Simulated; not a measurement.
The numbers below are computed, except where a source is named.
All-electron atom: Am II in [Rn] 5f7 7s1 (the NIST ground configuration). Level of theory: Dirac Kohn-Sham, PBEsol, spin-unpolarised, spherical densities, finite nucleus; open shells fill j = l - 1/2 first; Fermi nuclear charge, rms radius 5.9048 fm (a radial shooting solver on a logarithmic mesh with Libxc functionals).

Unscreened Slater integrals over Kohn-Sham orbitals (cm^-1). Large and small components are both included.

integral          value
F0(5f7/2,5f7/2)  146340
F2(5f7/2,5f7/2)   70273
F4(5f7/2,5f7/2)   45135
F6(5f7/2,5f7/2)   32878
F0(5f7/2,7s1/2)   66661
G3(5f7/2,7s1/2)  5025.5
F0(5f7/2,5f5/2)  149100
F2(5f7/2,5f5/2)   71788
F4(5f7/2,5f5/2)   46167
G2(5f7/2,5f5/2)   71695
G4(5f7/2,5f5/2)   46121
G6(5f7/2,5f5/2)   33620
F0(5f7/2,6p3/2)  120300
F2(5f7/2,6p3/2)   53351
G2(5f7/2,6p3/2)   37269
G4(5f7/2,6p3/2)   26906
F0(7s1/2,7s1/2)   53243
F0(7s1/2,5f5/2)   66935
G3(7s1/2,5f5/2)  4586.3
F0(7s1/2,6p3/2)   64819
G1(7s1/2,6p3/2)  8082.6
F0(5f5/2,5f5/2)  151990
F2(5f5/2,5f5/2)   73446
F4(5f5/2,5f5/2)   47310
F0(5f5/2,6p3/2)  121750
F2(5f5/2,6p3/2)   53198
G2(5f5/2,6p3/2)   36038
G4(5f5/2,6p3/2)   26199
F0(6p3/2,6p3/2)  108590
F2(6p3/2,6p3/2)   59108

Time and hardware: the calculation behind this needed 0.28 s on one thread (processor not recorded).
